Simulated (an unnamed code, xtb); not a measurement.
## Relative energy of two structures of CHClF2Ge

Structure a is `F[CH](F)[Ge][Cl]`, a singlet and structure b is a singlet given by its coordinates. Both are isolated molecules in the gas phase, relaxed with B3LYP-D3(BJ)/def2-SVP; the shapes shown needn't be the lowest conformers.

a (Å):

```xyz
6

C     0.5730   -0.3431    0.5750
Cl   -0.0387    0.7099   -2.3416
F     1.0299    0.8366    1.1428
F     1.5620   -0.8657   -0.1817
Ge   -1.0779    0.4090   -0.4287
H     0.3602   -1.0458    1.4035
```

b (Å):

```yaml
atoms:
  - { symbol: C, position_ang: [0.0470, 0.2062, 0.5138] }
  - { symbol: Cl, position_ang: [1.9004, 0.1011, 0.2996] }
  - { symbol: F, position_ang: [-0.2783, 0.6066, -2.2293] }
  - { symbol: F, position_ang: [-0.2436, 0.5318, 1.7896] }
  - { symbol: Ge, position_ang: [0.0453, 1.7083, -0.8824] }
  - { symbol: H, position_ang: [-0.3296, -0.7994, 0.2733] }
```

Close contacts (Å): C1–Cl2 1.87, C1–F4 1.35, C1–Ge5 2.05, Cl2–Ge5 2.72, F3–Ge5 1.77, C1–H6 1.10.

Task: Estimate which is lower in electronic energy at CCSD(T)/def2-SVP + ΔMP2/def2-TZVPP, and by roughly how much.

Result: Not settled: CCSD(T)/def2-SVP + ΔMP2/def2-TZVPP gives E(b) − E(a) = −13.7 kJ/mol, but this leans on the basis-set step: CCSD(T) alone gives −2.7 kJ/mol.

The same difference at several levels:

| level | geometry | E(b) − E(a) (kJ/mol) | departure from the last row (kJ/mol) | job, with rough time for the two |
| --- | --- | --- | --- | --- |
| B3LYP-D3(BJ)/def2-SVP | B3LYP-D3(BJ)/def2-SVP | −0.2 | +13.5 | optimisation, 86 s |
| HF/def2-SVP | B3LYP-D3(BJ)/def2-SVP | +17.1 | +30.8 | part of the CCSD(T) run |
| MP2/def2-SVP | B3LYP-D3(BJ)/def2-SVP | −9.6 | +4.1 | part of the CCSD(T) run |
| CCSD(T)/def2-SVP | B3LYP-D3(BJ)/def2-SVP | −2.7 | +11.0 | single point |
| CCSD(T)/def2-SVP + ΔMP2/def2-TZVPP | B3LYP-D3(BJ)/def2-SVP | −13.7 |  | single point, 48 s |

HF/def2-SVP puts the two in the other order. B3LYP-D3(BJ)/def2-SVP finds them nearly level. The largest departure from CCSD(T)/def2-SVP + ΔMP2/def2-TZVPP is that of HF/def2-SVP, 30.8 kJ/mol. Levels run at GFN2-xTB geometries aren't shown. The last row adds to CCSD(T) the change of the MP2 difference between the two basis sets, here −11.0 kJ/mol.

With harmonic frequencies from B3LYP-D3(BJ)/def2-SVP (ideal gas, rigid rotor, one conformer each, 298.15 K, 1 atm): on the last row, ΔE + ΔZPE = −16.3 kJ/mol. A mode under 50 cm⁻¹ makes harmonic enthalpies and free energies unreliable, so none is given.

The correlated steps freeze 17 core orbitals; the filled d shell of Ge is correlated, in a basis made for valence electrons. Codes used: unnamed code; the last row on 1 thread of Arm Neoverse V1 on a shared host.

Cost: 14 timed runs behind this (inputs of 6 atoms), on one thread of Arm Neoverse V1. The machines were shared, so the times are rough. The unnamed code was a development build.
